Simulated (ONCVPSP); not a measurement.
## How hard is this copper (Cu) ONCV potential?

* Element: Cu
* Generator: ONCVPSP 4.0.1
* Type: optimised norm-conserving Vanderbilt (ONCV)
* Functional: PBE
* Relativity: scalar-relativistic
* Frozen core: [Ne]
* Valence charge: 19
* Reference configuration: 3s2 3p6 3d10 4s1
* Partial waves: 3s+4s: rc 1.00 bohr, ncon 3, nbas 7, qcut 14.4 1/bohr, 3 projectors, debl 0.7 Ha; 3p: rc 1.15 bohr, ncon 4, nbas 7, qcut 11 1/bohr, 2 projectors, debl 3.6 Ha; 3d: rc 1.35 bohr, ncon 4, nbas 8, qcut 9.2 1/bohr, 2 projectors, debl 3.8 Ha
* Local potential: polynomial inside 0.85 bohr (lpopt 5, dvloc0 4 Ha)
* Core correction: polynomial model core, fcfact 0.7

**Question.** For each optimised wave give the share of its norm inside rc, the residual kinetic energy above qcut (Ha) and the cutoffs (Ha) for errors of 10, 1, 0.1 and 0.01 mHa per electron.

**Answer.**

| wave | norm inside rc | residual KE | 10 mHa | 1 mHa | 0.1 mHa | 0.01 mHa |
| --- | --- | --- | --- | --- | --- | --- |
| 3s | 0.864 | 1.8e-07 | 53.4 | 67.8 | 79.5 | 89.0 |
| 4s | 0.022 | 1.5e-08 | 33.3 | 52.9 | 68.0 | 80.2 |
| s projector 3 | 0.019 | 1.6e-08 | 32.8 | 52.6 | 67.9 | 80.2 |
| 3p | 0.896 | 5.1e-06 | 35.6 | 44.8 | 51.9 | 58.5 |
| p projector 2 | 0.029 | 5.4e-07 | 25.1 | 35.9 | 45.3 | 52.5 |
| 3d | 0.768 | 1.7e-03 | 37.1 | 53.9 | 128.6 | 212.0 |
| d projector 2 | 0.130 | 8.3e-03 | 41.6 | 103.0 | 164.9 | 188.0 |

The occupied waves need 68 Ha and 129 Ha for 1 and 0.1 mHa. 1 of 4 tests not solved or not reliable.

Cost: the ONCVPSP run behind this took 3.8 s of wall time on one thread (processor not recorded).
